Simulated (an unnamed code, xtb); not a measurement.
C6H9Al: which of two isomers lies lower

We compare a, `C#C[C@@H]1CC[CH2][AlH]1`, a singlet, with b, `C1=C[C@@H]2C[C@H]1[CH2][AlH]2`, a singlet. Both are isolated molecules in the gas phase, relaxed with B3LYP/def2-SVP; the shapes shown needn't be the lowest conformers.

a (Å):

```yaml
atoms:
  - { symbol: C, position_ang: [-1.7643, -2.4114, 1.6040] }
  - { symbol: C, position_ang: [-0.8708, -1.6092, 1.4127] }
  - { symbol: C, position_ang: [0.2139, -0.6858, 1.1452] }
  - { symbol: C, position_ang: [-0.0806, 0.3991, 0.0631] }
  - { symbol: C, position_ang: [1.2308, 1.0178, -0.4683] }
  - { symbol: C, position_ang: [2.2150, -0.0815, -0.9458] }
  - { symbol: Al, position_ang: [1.8730, -1.4969, 0.3827] }
  - { symbol: H, position_ang: [-2.5588, -3.1095, 1.7847] }
  - { symbol: H, position_ang: [0.5021, -0.1789, 2.0891] }
  - { symbol: H, position_ang: [-0.7520, 1.1819, 0.4563] }
  - { symbol: H, position_ang: [-0.6214, -0.0762, -0.7749] }
  - { symbol: H, position_ang: [1.0022, 1.7458, -1.2664] }
  - { symbol: H, position_ang: [1.7012, 1.6007, 0.3457] }
  - { symbol: H, position_ang: [1.9260, -0.4411, -1.9531] }
  - { symbol: H, position_ang: [3.2492, 0.2866, -1.0454] }
  - { symbol: H, position_ang: [2.6196, -2.8397, 0.7690] }
```

b (Å):

```yaml
atoms:
  - { symbol: C, position_ang: [-0.4006, 0.5200, 0.4899] }
  - { symbol: C, position_ang: [-0.9043, -0.5891, -0.1196] }
  - { symbol: C, position_ang: [0.0552, -1.7313, -0.0025] }
  - { symbol: C, position_ang: [0.8325, -1.3429, 1.2784] }
  - { symbol: C, position_ang: [0.9718, 0.1913, 1.0861] }
  - { symbol: C, position_ang: [2.0178, 0.4583, -0.0424] }
  - { symbol: Al, position_ang: [1.1098, -0.7037, -1.3752] }
  - { symbol: H, position_ang: [-0.8418, 1.5188, 0.4666] }
  - { symbol: H, position_ang: [-1.8272, -0.6148, -0.7070] }
  - { symbol: H, position_ang: [-0.3461, -2.7465, -0.0882] }
  - { symbol: H, position_ang: [1.8109, -1.8391, 1.3882] }
  - { symbol: H, position_ang: [0.2293, -1.5629, 2.1800] }
  - { symbol: H, position_ang: [1.1960, 0.7296, 2.0216] }
  - { symbol: H, position_ang: [2.0631, 1.5300, -0.2931] }
  - { symbol: H, position_ang: [3.0336, 0.1487, 0.2600] }
  - { symbol: H, position_ang: [0.9988, -0.7325, -2.9550] }
```

**Question.** Estimate which is lower in electronic energy at CCSD(T)/def2-SVP + ΔMP2/def2-TZVPP, and by roughly how much.

**Answer.** The CCSD(T)/def2-SVP + ΔMP2/def2-TZVPP calculation puts structure b lower, by 117.8 kJ/mol.

How the difference moves with the method:

| level | geometry | E(b) − E(a) (kJ/mol) | departure from the last row (kJ/mol) | job, with rough time for the two |
| --- | --- | --- | --- | --- |
| GFN2-xTB | GFN2-xTB | −124.4 | −6.6 | optimisation |
| HF/STO-3G | GFN2-xTB | −106.9 | +10.9 | single point, 0.34 s |
| r2SCAN-D4/def2-SVP | GFN2-xTB | −129.1 | −11.3 | single point, 3.7 s |
| B3LYP/def2-SVP | B3LYP/def2-SVP | −103.8 | +14.1 | optimisation, 38 s |
| HF/def2-SVP | B3LYP/def2-SVP | −84.8 | +33.0 | part of the CCSD(T) run |
| MP2/def2-SVP | B3LYP/def2-SVP | −122.3 | −4.4 | part of the CCSD(T) run |
| CCSD(T)/def2-SVP | B3LYP/def2-SVP | −118.1 | −0.3 | single point |
| CCSD(T)/def2-SVP + ΔMP2/def2-TZVPP | B3LYP/def2-SVP | −117.8 |  | single point, 52 s |

As drawn, b has 1 C=C, 1 C–C in place of 1 C≡C. Structure a has a 5-membered ring, b 2 5-membered rings.

None of the levels shown reverses the order. The largest departure from CCSD(T)/def2-SVP + ΔMP2/def2-TZVPP is that of HF/def2-SVP, 33.0 kJ/mol. The last row adds to CCSD(T) the change of the MP2 difference between the two basis sets, here +0.3 kJ/mol.

With thermal terms from frequencies at re-optimised GFN2-xTB minima (ideal gas, soft modes damped towards free rotors, one conformer each, 298.15 K, 1 atm): on the last row, ΔE + ΔZPE = −109.9, ΔH = −114.4, ΔG = −103.8 kJ/mol.

The correlated steps freeze 11 core orbitals. Run with the unnamed code, xtb 6.7.1; the last row on 4 threads of Arm Neoverse V2 on a shared host.
